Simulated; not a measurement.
Consider the redistribution: `[F][Ga]([F])[Br]` + `N#CB(Cl)Cl` → `[F][Ga]([Cl])[Br]` + `N#CB(F)Cl`.

Calculated with an electronic-structure code (gas phase, PBE0-D4/def2-TZVP geometries, no zero-point term in ΔE). CCSD(T)/CBS adds triple-zeta CCSD(T) − MP2 to the extrapolated MP2 energy (def2 sets, frozen cores). This one scheme is used for every species. Functionals use def2-TZVPP. For Br, Ga outer-core shells are correlated without core-valence functions, which leaves a few kJ/mol of doubt a bond. Scalar relativity is left out up to krypton.

| level | ΔE (kcal/mol) |
| --- | --- |
| LDA (SPW92) | -21.0 |
| PBE-D4 | -19.8 |
| PBE0 | -21.6 |
| r2SCANh | -21.8 |

Problem. What does CCSD(T)/CBS give? (Estimate.)

Solution. The calculation gave: -21.6 kcal/mol. The listed levels differ from it by 0.6, 1.8, 0.0, -0.2 kcal/mol.

Largest T1 diagnostic among the species: 0.014.

Leaving LDA and LC-ωPBE aside and taking each functional with its dispersion term where it has one, the values, not all of them listed here, spread over 4.7 kcal/mol, from BHLYP-D4 to revPBE-D4. LDA lies −1.1 kcal/mol from PBE without D4. From PBE to PBE0 (25 % exact exchange), in def2-TZVPP and without D4, ΔE moves by −1.7 kcal/mol. In def2-TZVPP, CCSD(T) changes the Hartree–Fock value by +4.9 kcal/mol (the triples alone add +0.8 kcal/mol) and MP2 changes it by +6.2 kcal/mol.

CCSD(T)/CBS has its own doubt, a few kJ/mol and more with outer-core shells, so smaller differences from it don't rank the levels.

Wall-clock times of runs on species here (4 to 5 atoms): revPBE-D4/def2-TZVPP single point (4 runs), 1.3 to 1.8 s each; PBE0-D4/def2-TZVP vibrational analysis (4 runs), 22 to 82 s each. They ran on 2 threads of AMD EPYC 7R13 (where recorded). Some hosts were shared, and the program was a development build.
